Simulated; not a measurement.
Reaction (isomerisation): `C[SiH](F)Br` → `FC([SiH3])Br`

Calculated with an electronic-structure code (gas phase, PBE0-D4/def2-TZVP geometries, no zero-point term in ΔE). CCSD(T)/CBS is the MP2 limit (def2-TZVPP, def2-QZVPP) plus CCSD(T) − MP2 in def2-TZVPP, frozen cores. For Br outer-core shells are correlated without core-valence functions, which leaves a few kJ/mol of doubt a bond. Scalar relativity is left out up to krypton.

`C[SiH](F)Br`:

```xyz
8

C    -0.725    0.687    0.214
Si    0.543   -0.542   -0.320
F     1.762    0.218   -1.012
Br    1.340   -1.634    1.432
H    -1.097    1.243   -0.650
H    -1.567    0.180    0.690
H    -0.299    1.394    0.929
H     0.043   -1.546   -1.282
```

`FC([SiH3])Br`:

```xyz
8

F     0.637    1.447   -1.112
C    -0.305    0.554   -0.688
Si    0.418   -0.675    0.575
Br   -1.771    1.519    0.167
H    -0.756    0.090   -1.566
H     1.555   -1.387   -0.064
H    -0.653   -1.635    0.931
H     0.876    0.088    1.757
```

| species | CCSD(T)/CBS(def2) energy (Eh) |
| --- | --- |
| `C[SiH](F)Br` | -3002.78099 |
| `FC([SiH3])Br` | -3002.62409 |

Problem. Work out ΔE.

Solution. ΔE = (-3002.62409) − (-3002.78099) = 0.15690 Eh = +4.27 eV.

Largest T1 diagnostic among the species: 0.010.

From PBE to PBE0 (25 % exact exchange), in def2-TZVPP and without D4, ΔE moves by +0.17 eV.

Wall-clock times of runs on species here (8 atoms): PBE0-D4/def2-TZVPP single point (2 runs), 2.6 s each; MP2/def2-QZVPP single point (2 runs), 14 to 16 s each; CCSD(T)/def2-TZVPP single point (2 runs), 61 to 94 s each; PBE0-D4/def2-TZVP vibrational analysis, 1.7 min. They ran on 4 threads of Arm Neoverse V1 or Intel Xeon Platinum 8259CL. The hosts were shared, and the program was a development build.
